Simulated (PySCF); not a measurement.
Compound: C₈H₁₁N.
Atom-mapped SMILES: `[CH2:1]=[CH:2]/[CH:3]=[CH:4]/[CH:5]=[CH:6]/[CH:7]=[CH:8]/[NH2:9]` (hydrogens: H10, H11 on C1; H12 on C2; H13 on C3; H14 on C4; H15 on C5; H16 on C6; H17 on C7; H18 on C8; H19, H20 on N9)

Method: PySCF, PBE0-D3(BJ)/def2-SVP geometry optimisation, gas phase.

**Question.** What internal coordinates does the optimisation give?

**Answer.** 
| bond | length (Å) |
| --- | --- |
| C1=C2 | 1.344 |
| C2–C3 | 1.444 |
| C3=C4 | 1.357 |
| C4–C5 | 1.435 |
| C5=C6 | 1.359 |
| C6–C7 | 1.434 |
| C7=C8 | 1.357 |
| C8–N9 | 1.365 |
| C1–H10 | 1.094 |
| C1–H11 | 1.092 |
| C2–H12 | 1.097 |
| C3–H13 | 1.097 |
| C4–H14 | 1.098 |
| C5–H15 | 1.097 |
| C6–H16 | 1.098 |
| C7–H17 | 1.097 |
| C8–H18 | 1.096 |
| N9–H19, N9–H20 | 1.011 |

Bonds in one row agree within 0.01 Å and their mean is given. A selection of angles:
| angle | degrees |
| --- | --- |
| C2–C1–H10 | 121.3 |
| C2–C1–H11 | 121.5 |
| H10–C1–H11 | 117.2 |
| C1–C2–C3 | 125.1 |
| C1–C2–H12 | 118.8 |
| C3–C2–H12 | 116.1 |
| C2–C3–C4 | 124.0 |
| C2–C3–H13 | 117.1 |
| C4–C3–H13 | 118.9 |
| C3–C4–C5 | 125.3 |
| C3–C4–H14 | 118.1 |
| C5–C4–H14 | 116.6 |
| C4–C5–C6 | 124.0 |
| C4–C5–H15 | 117.2 |
| C6–C5–H15 | 118.8 |
| C5–C6–C7 | 125.7 |
| C5–C6–H16 | 117.8 |
| C7–C6–H16 | 116.5 |
| C6–C7–C8 | 122.9 |
| C6–C7–H17 | 117.9 |
| C8–C7–H17 | 119.2 |
| C7–C8–N9 | 126.5 |
| C7–C8–H18 | 119.1 |
| N9–C8–H18 | 114.3 |
| C8–N9–H19 | 118.2 |
| H19–N9–H20 | 114.8 |
| H20–N9–C8 | 118.3 |

Torsions: C1–C2–C3–C4 180° (antiperiplanar); C2–C3–C4–C5 180° (antiperiplanar); C3–C4–C5–C6 180° (antiperiplanar); C4–C5–C6–C7 180° (antiperiplanar); C5–C6–C7–C8 180° (antiperiplanar); C6–C7–C8–N9 -177° (antiperiplanar). The mirror-image conformer, all signs reversed, is as good.

The 7 C–C bonds span 1.344 Å (C1=C2, drawn double) to 1.444 Å (C2–C3, drawn single), a spread of 0.100 Å. Of the pairs four or more bonds apart, H16···H18 is among the closest relative to their van der Waals radii: 2.42 Å, 101 % of the sum of Bondi's values. N9 (enamine nitrogen) has angles 118.3°, 118.2° and 114.8°, sum 351.3°, 0.19 Å off the plane of its three neighbours. The 9 heavy atoms lie in one plane (0.016 Å rms).

Whether it is a minimum is left open (no frequencies). The numbers are those of one conformer.

Time and hardware: the PBE0-D3(BJ)/def2-SVP geometry optimisation behind this (20 atoms in its input) took 91 s on one thread of Arm Neoverse V2, with a peak memory of 0.82 GiB. The host was shared, so the time is rough.
